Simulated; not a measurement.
Consider the ligand exchange at the Si–O bond: `CO[Si](O)(O)O` + `O[SiH2]S` → `O[SiH2]S[Si](O)(O)O` + CH₃OH.

Gas-phase electronic energies from the program, PBE0-D4/def2-TZVP geometries. CCSD(T)/CBS adds triple-zeta CCSD(T) − MP2 to the extrapolated MP2 energy (def2 sets, frozen cores). This one scheme is used for every species. Functionals use def2-TZVPP. One conformer a species, not always the lowest.

`CO[Si](O)(O)O`:

Cartesian coordinates in Å:
```
C 0.973 0.392 -1.572
O 0.325 0.877 -0.418
Si -0.408 -0.083 0.671
O -0.963 0.992 1.767
O -1.583 -1.009 0.019
O 0.592 -1.203 1.312
H 1.368 1.247 -2.123
H 0.280 -0.154 -2.221
H 1.803 -0.274 -1.316
H -1.443 0.627 2.511
H -2.302 -0.543 -0.410
H 1.359 -0.870 1.780
```

`O[SiH2]S`:

Cartesian coordinates in Å:
```
O -0.810 -0.092 -1.263
Si 0.379 -0.350 -0.160
S -0.025 0.522 1.744
H -1.706 -0.309 -1.000
H 0.555 -1.788 0.163
H 1.591 0.228 -0.779
H 0.015 1.788 1.294
```

`O[SiH2]S[Si](O)(O)O`:

Z-matrix (Å, degrees):
```
Si
S 1 2.141
O 1 1.649 2 110.8
H 1 1.484 2 106.9 3 -122.9
H 1 1.479 2 111.3 3 116.3
Si 2 2.140 1 96.8 3 -12.9
H 3 0.965 1 116.7 2 -47.5
O 6 1.623 2 107.7 1 -175.9
O 6 1.642 2 109.4 1 66.5
O 6 1.622 2 113.2 1 -53.6
H 8 0.958 6 118.4 2 59.1
H 9 0.960 6 116.2 2 64.7
H 10 0.962 6 115.5 2 63.4
```

CH₃OH:

Z-matrix (Å, degrees):
```
C
O 1 1.409
H 1 1.097 2 112.4
H 1 1.090 2 107.0 3 -118.5
H 1 1.097 2 112.4 3 123.0
H 2 0.959 1 108.5 3 -61.6
```

```tsv
species	ωB97X-V energy (Eh)
`CO[Si](O)(O)O`	-632.31751
`O[SiH2]S`	-765.31422
`O[SiH2]S[Si](O)(O)O`	-1281.88565
CH₃OH	-115.73250
```

Q: Work out ΔE.

A: ΔE = (-1281.88565) + (-115.73250) − (-632.31751) − (-765.31422) = 0.01358 Eh = +35.7 kJ/mol. CCSD(T)/CBS gives +36.7 kJ/mol.

Largest T1 diagnostic among the species: 0.012.

From PBE to PBE0 (25 % exact exchange), in def2-TZVPP and without D4, ΔE moves by +3.8 kJ/mol. The D4 term adds −13.5 kJ/mol with B3LYP and −7.3 kJ/mol with PBE0; it sums over pairs of atoms, weighted by their polarisabilities, and B3LYP, whose exchange is more repulsive, gets the larger term.

B3LYP here is the variant with VWN-RPA as its local correlation; programs differ in this.

Wall-clock times of runs on species here (6 to 13 atoms): PBE0-D4/def2-TZVPP single point (4 runs), 1.2 to 4.7 s each on 2 to 4 threads, plus one NVIDIA H100 GPU for one of the runs; wB97X-V/def2-TZVPP single point (4 runs), 2.4 to 13 s each on 2 to 4 threads, plus one NVIDIA H100 GPU for one of the runs; CCSD(T)/def2-TZVPP single point (4 runs), 6 s to 6 min each on 2 to 4 threads, plus one NVIDIA H100 GPU for one of the runs; PBE0-D4/def2-TZVP vibrational analysis (3 runs), 29 s to 3.2 min each on 2 to 4 threads. They ran on various AMD EPYC and Arm Neoverse processors (where recorded). Some hosts and some GPUs were shared, so the times are rough. The program was a development build.
